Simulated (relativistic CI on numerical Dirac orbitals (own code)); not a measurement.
**Crystal-field levels of Fm2+, 5f12**

Calculated by Dirac-Coulomb-Breit CI, orbitals from a KLI potential per configuration, model QED, one configuration in a parametric crystal field, unscaled Slater integrals (own radial code). With so little scaling, terms lie 10 to 35 % too far apart, which can change the order of excited levels.

Field parameters in Wybourne normalisation; cubic f-shell fields have B⁴₄ = √(5/14) B⁴₀ and B⁶₄ = −√(7/2) B⁶₀. The field is a parameter set, without covalency.

S is read from ⟨S²⟩ = S(S + 1).

Levels (cm⁻¹, degeneracy): 0 (1), 310 (3), 605 (3), 913 (1), 1554 (3), 1619 (2), 4397 (3), 5408 (2), 5538 (3), 5676 (1), 13350 (2), 13569 (3).

(1) Which field gives this pattern?
A. Oh, B40 = -2900, B60 = -1290 cm⁻¹
B. Oh, B40 = -2060, B60 = -290 cm⁻¹
C. Oh, B40 = 4440, B60 = 900 cm⁻¹
D. Oh, B40 = -1880, B60 = 740 cm⁻¹

Results:

(1) C. Oh, B40 = 4440, B60 = 900 cm⁻¹, ground level with S = 0.98.
